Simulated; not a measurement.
Reactions of `OB(F)[SiH3]`.

Program: an electronic-structure code. Geometries: PBE0-D4/def2-TZVP. ΔE: electronic, gas phase. CBS: MP2 limit from def2 TZ/QZ plus the TZ coupled-cluster correction, frozen cores. This one scheme is used for every species. For Ge outer-core shells are correlated without core-valence functions, which leaves a few kJ/mol of doubt a bond. Scalar relativity is left out up to krypton. One conformer a species, not always the lowest. Close contacts that the SMILES don't draw, and that count in the energies: H···Al 2.01 Å in `[AlH2][SiH2][SiH2][SiH3]`.

(1) Order these by ΔE at CCSD(T)/CBS, lowest first. (Estimate.)
A. `OB(F)[SiH3]` + H₂ → `FB[SiH3]` + H₂O
B. `OB(F)[SiH3]` + `CO[SiH2]N` → `N[SiH2]O[SiH3]` + `CB(O)F`
C. `OB(F)[SiH3]` + `C[B-]1(F)OC(C(F)(F)F)=CC(C(F)(F)F)=[O+]1` → `O[B-]1(F)OC(C(F)(F)F)=CC(C(F)(F)F)=[O+]1` + `CB(F)[SiH3]`
D. `OB(F)[SiH3]` + `[AlH2][SiH2][SiH2][SiH3]` → `OB(F)[SiH2][SiH3]` + `[AlH2][SiH2][SiH3]`
E. `OB(F)[SiH3]` + `C[O][Al]([F])[O]C` → `C[O][Al]([F])[O][SiH3]` + `CB(O)F`
F. `OB(F)[SiH3]` + `O[SiH2][SiH2]O` → `O[SiH2][SiH](O)[SiH3]` + `OBF`
G. `OB(F)[SiH3]` + `[NH2][GeH3]` → `OB(F)[NH][GeH3]` + SiH₄
H. `OB(F)[SiH3]` + `O[SiH](F)O[SiH2]F` → `OB(O)[SiH3]` + `F[SiH2]O[SiH](F)F`

Largest T1 diagnostic: 0.015, for `O[B-]1(F)OC(C(F)(F)F)=CC(C(F)(F)F)=[O+]1`.

Answers

(1) E (-253.5 kJ/mol), B (-237.7 kJ/mol), G (-137.4 kJ/mol), F (-27.6 kJ/mol), H (-16.8 kJ/mol), D (+9.6 kJ/mol), C (+39.8 kJ/mol), A (+131.8 kJ/mol).

Wall-clock times of runs on species here (2 to 20 atoms): PBE0-D4/def2-TZVP relaxation (24 runs), 0.15 s to 2.3 min each on 2 to 11 threads, plus one NVIDIA H100 GPU for 4 of the runs; PBE0-D4/def2-TZVP vibrational analysis (17 runs), 0.15 s to 4 min each on 2 to 4 threads. They ran on various AMD EPYC, Arm Neoverse and Intel Xeon processors (where recorded). Some hosts and some GPUs were shared with other jobs. The program was a development build.
